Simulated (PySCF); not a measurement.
## Continuum solvent and chemical shifts

Atom-mapped SMILES (the numbers label the heavy atoms): `[CH3:1][CH2:2][CH2:3][BH2-:4][CH:5]1[CH2:6][CH2:7]1`. Hydrogens are named by the atom that carries them. Ha(C6), Ha(C7) are cis to B4 on the ring; Hb(C6), Hb(C7) are trans to B4 on the ring.

GIAO PBE0/pcSseg-1 in PySCF on one PBE0-D3(BJ)/def2-SVP conformer, non-relativistic, equivalent nuclei averaged. Solvents enter as an IEF-PCM continuum (cyclohexane with ε = 2.0, chloroform with ε = 4.7) around the gas-phase geometry. Shifts are referred to TMS, BF3·OEt2 computed in the same medium.

In cyclohexane, δ in ppm: C3 31.6, C2 30.6, C1 22.7, C5 7.3, C6/C7 5.9, B4 -18.9, H(C2) 1.12, H(C1) 0.84, H(B4) 0.74, H(C3) 0.15, Hb(C6)/Hb(C7) -0.14, Ha(C6)/Ha(C7) -0.47, H(C5) -0.77. Dipole moment 3.49 D.

(1) How does each δ change in the more polar medium?

(2) Which nuclei move most (in ppm), and what does the model miss?

Results:

(1) 
```
        atoms                               environment  Δδ, chloroform
           C3                       sp3 CH2 bonded to B            -0.5
           C2                                   sp3 CH2            +0.1
           C1                             methyl carbon            -0.3
           C5                three-membered-ring carbon            -0.7
        C6/C7                three-membered-ring carbon             0.0
           B4                  boron bonded to 2 C, 2 H            +0.3
        H(C2)                    hydrogen on an sp3 CH2           -0.05
        H(C1)               hydrogen on a methyl carbon           +0.07
        H(B4)         hydrogen on a boron bonded to 2 C           -0.18
        H(C3)        hydrogen on an sp3 CH2 bonded to B           -0.04
Hb(C6)/Hb(C7)  hydrogen on a three-membered-ring carbon           +0.15
Ha(C6)/Ha(C7)  hydrogen on a three-membered-ring carbon           -0.02
        H(C5)  hydrogen on a three-membered-ring carbon           -0.03
```

Changes are relative to cyclohexane. The dipole moment becomes 3.82 D in chloroform.

(2) C5 (three-membered-ring carbon, -0.7 ppm) in chloroform. A continuum only polarises the solute; specific hydrogen bonds, the anisotropy of aromatic solvents and changes of geometry or conformer are outside it, as are counter-ions.

Cost: of two timed runs behind this (PBE0/pcSseg-1 NMR shielding; inputs of 21 atoms), the shorter took 81 s of wall time and the longer 91 s, on one thread (processor not recorded).
